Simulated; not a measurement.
Trial structure: C5H11Si (intended: SMILES [CH]=C[Si](C)(C)C), positions of C1 and Si3 exchanged.

```xyz
17

C      0.0173    -0.0575     0.1239
C      0.6346     1.7471    -0.2417
Si     0.4578     2.4090    -1.3308
C     -0.3245    -0.1945     1.9966
C     -1.5659    -0.4103    -0.8750
C      1.4090    -1.2565    -0.3944
H     -0.0381     2.2225    -2.2587
H      1.1884     2.1768     0.5851
H     -0.3239    -1.2319     2.3189
H     -1.2914     0.2282     2.2541
H      0.4264     0.3280     2.5809
H     -2.3702     0.2618    -0.5910
H     -1.3937    -0.2835    -1.9393
H     -1.9153    -1.4274    -0.7188
H      2.3589    -0.9821     0.0551
H      1.1852    -2.2765    -0.0931
H      1.5454    -1.2532    -1.4717
```
Charge 0, spin multiplicity 2.

Q: What does the optimisation end at, by PBE0/def2-TZVP, unrestricted?

A: After 16 energy evaluations the energy has fallen by 328.1 kcal/mol and it settles as the isomer that the exchange made, HSi=CH–C(CH3)3; no atom migrates. Against the start: Newly counted as bonds: C1–C2 (1.94 → 1.51 Å), C1–C4 (1.91 → 1.53 Å), C1–C5 (1.90 → 1.52 Å), C1–C6 (1.91 → 1.53 Å). The end point (Cs): minimum.

Final geometry:
```xyz
17

C      0.0906    -0.0738     0.1190
C      0.6569     1.3008    -0.1528
Si     0.1587     2.5168    -1.2560
C     -0.3215    -0.1479     1.5938
C     -1.1177    -0.3825    -0.7574
C      1.1863    -1.1130    -0.1452
H     -1.0048     2.3813    -2.1864
H      1.5246     1.5538     0.4569
H     -0.6935    -1.1483     1.8366
H     -1.1090     0.5761     1.8138
H      0.5268     0.0656     2.2491
H     -1.9252     0.3343    -0.5839
H     -0.8545    -0.3513    -1.8183
H     -1.5043    -1.3813    -0.5378
H      2.0666    -0.9204     0.4733
H      0.8226    -2.1188     0.0872
H      1.4976    -1.0916    -1.1918
```

Another start of this set ends 27.1 kcal/mol lower at this level (the intended structure, SMILES [CH]=C[Si](C)(C)C; Cs). At the end point <S²> = 0.78. Bonds are judged by distance (1.2 times the sum of covalent radii, 1.32 for bridging hydrogen, 1.5 where pieces are held stiffly; atoms across a flat four-ring of two O, N, S or halogen bridges, and doubly bridged s-block atoms, are not joined).
